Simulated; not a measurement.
Program: an electronic-structure code.

The input (input.yaml):

```yaml
crystal:
  periodic: [false, false, false]
  atoms:
    - { symbol: C, position_ang: [-0.032019, 0.91912, 0.02436] }
    - { symbol: B, position_ang: [-0.247214, -0.58371, -0.3975] }
    - { symbol: S, position_ang: [0.486928, -2.030539, 0.416857] }
    - { symbol: Cl, position_ang: [-1.299731, -0.963047, -1.798036] }
    - { symbol: H, position_ang: [0.633051, 1.062919, 0.898166] }
    - { symbol: H, position_ang: [0.385963, 1.495905, -0.829614] }
    - { symbol: H, position_ang: [-1.012428, 1.391986, 0.252291] }
    - { symbol: H, position_ang: [1.17765, -1.349634, 1.377574] }
basis:
  gaussian: { orbitals: def2-SVP }
hamiltonian:
  xc: blyp
neb:
  order_check: false
  images: 5
  f_tol: 0.05
  max_iterations: 8
  final_atoms:
    - { symbol: H, position_ang: [0.58568899, -1.37792703, 1.68734637] }
    - { symbol: H, position_ang: [0.34578995, 1.04803852, 1.05351096] }
    - { symbol: H, position_ang: [-0.99251723, 1.42308692, -0.08693544] }
    - { symbol: H, position_ang: [0.68269016, 1.48142426, -0.65958761] }
    - { symbol: Cl, position_ang: [-0.64353521, -0.93221139, -2.14195673] }
    - { symbol: S, position_ang: [0.23784076, -2.04249864, 0.54633331] }
    - { symbol: B, position_ang: [-0.11895901, -0.57739797, -0.46524062] }
    - { symbol: C, position_ang: [-0.00479842, 0.92048532, 0.01062776] }
  initial_path: idpp
```

Run as:

```bash
$ dft run input.yaml --threads 1 --pin off --max-ram 2048MiB --backend cpu --events-out ev --progress --plain --runs-dir out
```

What does the program answer?

The input was rejected before any iteration.

```
Error: 8 input errors — fix all and re-run
  1. invalid value for `neb.final_atoms`: atom 0 is H but atom 0 of crystal.atoms is C — the final endpoint must list the same atoms in the same order
  2. invalid value for `neb.final_atoms`: atom 1 is H but atom 1 of crystal.atoms is B — the final endpoint must list the same atoms in the same order
  3. invalid value for `neb.final_atoms`: atom 2 is H but atom 2 of crystal.atoms is S — the final endpoint must list the same atoms in the same order
  4. invalid value for `neb.final_atoms`: atom 3 is H but atom 3 of crystal.atoms is Cl — the final endpoint must list the same atoms in the same order
  5. invalid value for `neb.final_atoms`: atom 4 is Cl but atom 4 of crystal.atoms is H — the final endpoint must list the same atoms in the same order
  6. invalid value for `neb.final_atoms`: atom 5 is S but atom 5 of crystal.atoms is H — the final endpoint must list the same atoms in the same order
  7. invalid value for `neb.final_atoms`: atom 6 is B but atom 6 of crystal.atoms is H — the final endpoint must list the same atoms in the same order
  8. invalid value for `neb.final_atoms`: atom 7 is C but atom 7 of crystal.atoms is H — the final endpoint must list the same atoms in the same order
```

Run time: the BLYP/def2-SVP path search behind this (8 atoms in its input) lasted 0.02 s of wall time on one thread of AMD EPYC 9R45 (Zen 5). The host was shared, so the time is rough. The program was a development build.
